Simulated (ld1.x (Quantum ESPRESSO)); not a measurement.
**LDA (PZ) PAW dataset for Mn (Z = 25), scalar-relativistic all-electron reference.**

```json
{
  "Element": "Mn (Z = 25)",
  "Generator": "ld1.x (Quantum ESPRESSO) 7.5",
  "Type": "PAW",
  "Functional": "LDA (PZ)",
  "Relativity": "scalar-relativistic",
  "Frozen core": "[Ne] 3s2",
  "Valence charge": "13",
  "Reference configuration": "3p6 3d5 4s2 4p0",
  "Partial waves": "4s (bound): rcut 1.50, rcutus 2.00 bohr; 4s channel at 0.45 Ry: rcut 1.50, rcutus 2.00 bohr; 3p (bound): rcut 1.35, rcutus 1.70 bohr; 4p (bound, empty): rcut 1.35, rcutus 1.70 bohr; 3d (bound): rcut 0.95, rcutus 1.25 bohr; 3d channel at 1.85 Ry: rcut 0.95, rcutus 1.25 bohr",
  "Local potential": "all-electron potential smoothed inside 1.00 bohr (lloc = -1)",
  "Core correction": "Bessel-smoothed model core inside 0.60 bohr",
  "Augmentation charge": "BG, radius 0.75 bohr"
}
```

All-electron outer shells of the reference configuration (LDA (PZ), scalar-relativistic, ld1.x):

```tsv
shell	level (eV)	outermost node (bohr)	outermost maximum (bohr)
2p	-629.78	–	0.19
3s	-85.40	0.34	0.74
3p	-54.49	0.31	0.75
3d	-7.01	–	0.75
4s	-5.29	1.06	2.47
4p	-1.47	1.16	3.38
```

Task: Does the generator finish with these settings?

Result: No. ld1.x (Quantum ESPRESSO) 7.5 stopped with "run_pseudo: Errors in PS-KS equation": the pseudo-atom solver did not find the valence states with the expected number of nodes, which is the usual sign of a ghost state. Before that it printed "Warning: n=1, l=0 expected 0 nodes, found 1".

Time and hardware: the calculation behind this lasted 1.2 s of wall time on one thread (processor not recorded).
